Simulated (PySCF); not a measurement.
Values are calculated unless marked as measured or tabulated.
## CH11GeN2Si2

CH11GeN2Si2 is a small molecule (built as: Ge site whose three back bonds go to NHSiH3, NHSiH3, CH3), neutral, doublet. The structure, one conformer, was relaxed in the gas phase by PBE0-D3(BJ)/def2-SVP. No frequency run checks that it is a minimum.

SMILES: [CH3][Ge]([NH][SiH3])[NH][SiH3]

| atom | x (Å) | y (Å) | z (Å) |
| --- | --- | --- | --- |
| Ge1 | 0.387 | -0.879 | 0.957 |
| N2 | -0.980 | -0.701 | -0.280 |
| Si3 | -1.054 | -1.103 | -1.971 |
| N4 | 0.311 | 0.770 | 1.794 |
| Si5 | -0.690 | 2.099 | 1.280 |
| C6 | 2.085 | -1.081 | -0.016 |
| H7 | -1.882 | -0.523 | 0.159 |
| H8 | -1.935 | -2.284 | -2.249 |
| H9 | -1.581 | 0.039 | -2.783 |
| H10 | 0.328 | -1.425 | -2.432 |
| H11 | 0.741 | 0.843 | 2.711 |
| H12 | -0.362 | 2.541 | -0.109 |
| H13 | -0.439 | 3.230 | 2.226 |
| H14 | -2.161 | 1.802 | 1.315 |
| H15 | 2.138 | -2.053 | -0.526 |
| H16 | 2.167 | -0.270 | -0.757 |
| H17 | 2.916 | -1.003 | 0.698 |

EPR values by unrestricted B3LYP, IGLO-III on C N Si, def2-TZVP-core on Ge, pcH-1 on H (-core: s and p functions uncontracted, three tight s functions added).

Predict g and the largest hyperfine couplings. Where does the spin sit?

g = 1.9989, 2.0023, 2.0062. The spin sits on Ge1 (67 %, bonded to 1 C + 2 N) by Mulliken populations.
| atom | isotope | isotropic (MHz) | dipolar, principal values (MHz) |
| --- | --- | --- | --- |
| Ge1 | 73Ge | -271.4 | -49.2, 24.1, 25.2 |
| C6 | 13C | 103.2 | -12.3, -11.7, 23.9 |
| H16 | 1H | 36.1 | -6.7, 0.1, 6.6 |
| N4 | 14N | 24.9 | -6.0, -5.9, 12.0 |
| N2 | 14N | 10.8 | -5.2, -5.2, 10.4 |
| H9 | 1H | 15.3 | -1.0, -0.7, 1.7 |

How do the isotropic couplings move with BHandHLYP?

Ge1 -271.4 to -290.0 MHz, C6 103.2 to 104.1 MHz, H16 36.1 to 36.1 MHz, N4 24.9 to 25.7 MHz.

Hyperfine couplings lack scalar relativity, which matters from Cu on.

Of two timed runs behind this (inputs of 17 atoms), the shorter took 4.3 min of wall time and the longer 4.7 min, on one thread of Arm Neoverse V2. The hosts were shared with other jobs, which can slow a run.
